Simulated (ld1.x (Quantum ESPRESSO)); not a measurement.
# PBE ultrasoft dataset for In, scalar-relativistic all-electron reference.

ld1.x (Quantum ESPRESSO) 7.5 input, shortened:

```
&input
   title='In', zed=49., rel=1, dft='PBE', iswitch=3,
   config='[Kr] 4d10 5s2 5p1'
 /
 &inputp
   pseudotype=3, tm=.true., lloc=-1, rcloc=2.30,
   nlcc=.false.,
   which_augfun='PSQ', rmatch_augfun_nc=.true.
 /
4
5S  1  0   2.00   0.00  1.55  1.80  0.0
5S  1  0   0.00   2.25  1.55  1.80  0.0
5P  2  1   1.00   0.00  2.70  2.95  0.0
5P  2  1   0.00   0.15  2.70  2.95  0.0
 &test
   configts(1)='5s2 5p1'
 /
```

Does the generator finish with these settings?

No. ld1.x (Quantum ESPRESSO) 7.5 stopped with "chargeps: negative rho": the pseudo-density turned negative during the self-consistent test, most likely because a state had been found with a wrong node count and its wave set to zero before. Before that it printed "Warning: n=1, l=0 expected 0 nodes, found 1".

The calculation behind this lasted 0.4 s of wall time on one thread (processor not recorded).
